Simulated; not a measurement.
The numbers below are computed, except where a source is named.
Kinetic energies: the exact non-interacting value of the Kohn-Sham orbitals and orbital-free approximations, in hartree. Species: Rf2+ [Rn] 5f14 7s2; Kr3+ [Ar] 3d10 4s2 4p3. Level of theory: non-relativistic Kohn-Sham, r2SCAN, spin-polarised, spherical densities, point nucleus; meta-GGA in the generalised Kohn-Sham scheme (a radial shooting solver on a logarithmic mesh with Libxc functionals). Every spin shell is full or empty, so the densities are truly spherical. Functionals are evaluated on that one density, not self-consistently.

| functional | Rf2+ | Kr3+ |
|---|---|---|
| exact | 34335.2 | 2749.62 |
| Thomas-Fermi | 32885 | 2588.2 |
| TF + vW | 44013 | 3865.7 |
| LC94 | 34352 | 2751.0 |
| APBEK | 34357 | 2753.1 |
| Thakkar | 34049 | 2736.7 |
| Pearson | 34078 | 2720.4 |
| LKT | 39294 | 3351.1 |
| PG1 | 38191 | 3225.1 |
| Ernzerhof | 34184 | 2739.7 |

Of two timed runs behind this, the shorter needed 0.18 s of wall time and the longer 0.37 s, on one thread (processor not recorded).
